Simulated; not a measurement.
Stepwise reaction of `CB(C)CO` with hydrogen, as a gas-phase model of exchange steps in deposition or etching. ΔE in kJ/mol.

Gas-phase electronic energies from the program, PBE0-D4/def2-TZVP geometries. CCSD(T)/CBS is the MP2 limit (def2-TZVPP, def2-QZVPP) plus CCSD(T) − MP2 in def2-TZVPP, frozen cores. This one scheme is used for every species. DFT in def2-TZVPP. B3LYP here is the variant with VWN-RPA as its local correlation; programs differ in this. One conformer a species, not always the lowest. Close contacts that the SMILES don't draw, and that count in the energies: O···B 1.68 Å in `BCO`.

```
step                       reaction  PBE-D4  B3LYP-D4  ωB97M-V  CCSD(T)/CBS
   1  `CB(C)CO` + H₂ → `CBCO` + CH₄   -14.3     -20.4    -17.3        -17.0
```

Give the row of step 2, `CBCO` + H₂ → `BCO` + CH₄. (An estimate is asked.)

The program gave:
```json
{"step": "2", "reaction": "`CBCO` + H₂ → `BCO` + CH₄", "PBE-D4": "-18.0", "B3LYP-D4": "-13.6", "ωB97M-V": "-18.4", "CCSD(T)/CBS": "-17.3"}
```

By hand: ΔE of the 2 steps together at CCSD(T)/CBS.

(-17.0) + (-17.3) = -34.3 kJ/mol, or -17.1 kJ/mol a step.

In ΔE the steps differ by no more than 0.3 kJ/mol. All are downhill at CCSD(T)/CBS. PBE-D4 differs from CCSD(T)/CBS by -0.7 to 2.7 kJ/mol a step. Isolated molecules leave out the surface, adducts and barriers. Largest T1 diagnostic: 0.012.

Wall times of runs on species here (2 to 14 atoms): PBE-D4/def2-TZVPP single point (5 runs), 0.1 to 4.4 s each; MP2/def2-QZVPP single point (3 runs), 10 to 49 s each. They ran on 2 to 4 threads of Arm Neoverse N1 or Arm Neoverse V2 (where recorded). Some hosts were shared with other jobs. The program was a development build.
